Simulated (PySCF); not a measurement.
A species of formula C6H11NSi2 has this rotational fingerprint, computed with PBE0-D3(BJ)/def2-SVP geometry optimisation, gas phase in PySCF:

```
Rotational constants : A = 3838, B = 505.6, C = 456.3 MHz
Dipole components    : |μa| = 1.41 D, |μb| = 0.60 D, |μc| = 0.81 D
Inertial defect      : -23.71 u·Å²
κ                    : -0.97
```

Question: Which structure is it? (One computed conformer of each.)
A. `[N:1]#[C:2]/[CH:3]=[CH:4]\[CH2:5][SiH2:6]/[CH:7]=[CH:8]/[SiH3:9]` with C3–C4–C5–Si6 -101°, C4–C5–Si6–C7 59°, C5–Si6–C7–C8 52°
B. `[N:1]#[C:2][Si@@H:3](/[CH:4]=[CH:5]/[SiH3:6])[CH:7]1[CH2:8][CH2:9]1` with C2–Si3–C4–C5 2°, C2–Si3–C7–C8 151°
C. `[N:1]#[C:2]/[CH:3]=[CH:4]/[CH2:5][SiH2:6]/[CH:7]=[CH:8]\[SiH3:9]` with C3–C4–C5–Si6 97°, C4–C5–Si6–C7 -66°, C5–Si6–C7–C8 84°
D. `[CH3:1][C:2]#[C:3][C:4]#[C:5][CH2:6][N:7]([SiH3:8])[SiH3:9]` with C5–C6–N7–Si8 -85°
E. `[SiH3:1][NH:2][SiH2:3][c:4]1[cH:5][cH:6][cH:7][cH:8][cH:9]1` with Si1–N2–Si3–C4 -134°, N2–Si3–C4–C5 -151°
F. `[NH2:1][SiH2:2][c:3]1[cH:4][cH:5][c:6]([SiH3:7])[cH:8][cH:9]1` with H–N1–Si2–C3 -156° and 62°, N1–Si2–C3–C4 -153°

Answer: F. It is N[SiH2]c1ccc([SiH3])cc1, a near-prolate asymmetric top, point group C1. The candidates at the same level (rigid rotor, commonest isotopes):

```tsv
SMILES	A (MHz)	B (MHz)	C (MHz)	μa (D)	μb (D)	μc (D)	Δ (u·Å²)	point group	rotor
N[SiH2]c1ccc([SiH3])cc1	3838	505.6	456.3	1.41	0.60	0.81	-23.71	C1	near-prolate asymmetric top
[SiH3]N[SiH2]c1ccccc1	3207	531.8	467.1	0.94	0.51	0.85	-25.89	C1	near-prolate asymmetric top
CC#CC#CCN([SiH3])[SiH3]	2119	398.9	373.5	1.17	0.00	0.08	-152.52	–	near-prolate asymmetric top
N#C[Si@@H](/C=C/[SiH3])C1CC1	1723	556.0	441.8	0.88	3.74	0.21	-58.29	C1	asymmetric top
N#C/C=C/C[SiH2]/C=C\[SiH3]	1302	857.3	583.2	4.11	1.81	0.98	-111.18	C1	asymmetric top
N#C/C=C\C[SiH2]/C=C/[SiH3]	1282	845.4	567.7	2.63	1.89	1.72	-101.72	C1	asymmetric top
```

`N#C[Si@@H](/C=C/[SiH3])C1CC1` has A 55 % too low; `[SiH3]N[SiH2]c1ccccc1` has A 16 % too low; `N#C/C=C/C[SiH2]/C=C\[SiH3]` has B 70 % too high; `N#C/C=C\C[SiH2]/C=C/[SiH3]` has B 67 % too high; `CC#CC#CCN([SiH3])[SiH3]` has A 45 % too low. No structure here is proved a minimum.

Cost: 6 timed runs behind this (PBE0-D3(BJ)/def2-SVP geometry optimisation; inputs of 20 atoms) took 1.8 to 7.6 min of wall time each (median 4.1 min), on one thread of various AMD EPYC and Arm Neoverse processors. The hosts were shared, so the times are rough.
